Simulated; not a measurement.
All-electron atom: V4+ in [Ar] 3d1.

Calculated with a radial shooting solver on a logarithmic mesh with Libxc functionals: scalar-relativistic Kohn-Sham, BLYP, spin-polarised, spherical densities, point nucleus; open shells are filled with parallel spins first.

Energy parts (eV):
| part | energy |
|---|---|
| total | -25734.866 |
| kinetic | 25977.691 |
| electron-nucleus | -60195.988 |
| Hartree | 9677.939 |
| exchange-correlation | -1194.509 |

Orbitals (lengths in bohr, moments of r in powers of bohr; <r^-3> diverges for s and p1/2):
orbital  occ.  eigenvalue (eV)  <r^-3>
1s down     1        -5422.450       -
1s up       1        -5422.444       -
2s up       1        -659.9348       -
2s down     1        -659.4635       -
2p up       3        -560.5029   310.5
2p down     3        -560.1387   310.9
3s up       1        -123.6210       -
3s down     1        -122.3187       -
3p up       3         -96.8240   40.46
3p down     3         -95.5521   40.28
3d up       1         -55.7134   3.734
3d down     0         -54.5047   3.703
4s up       0         -39.7652       -
4s down     0         -39.4028       -
4p up       0         -32.8430   7.252

The highest occupied level is 3d up at -55.713 eV. Summed over all electrons, <r^2> = 10.75 bohr^2, which gives a Langevin (diamagnetic) susceptibility term of -8.51 x 10^-6 cm^3/mol. Spin moment in Bohr magnetons: 1. The density falls to 0.001 e/bohr^3 at r = 2.55 bohr.

The run behind this took 0.13 s of wall time on one thread (processor not recorded).
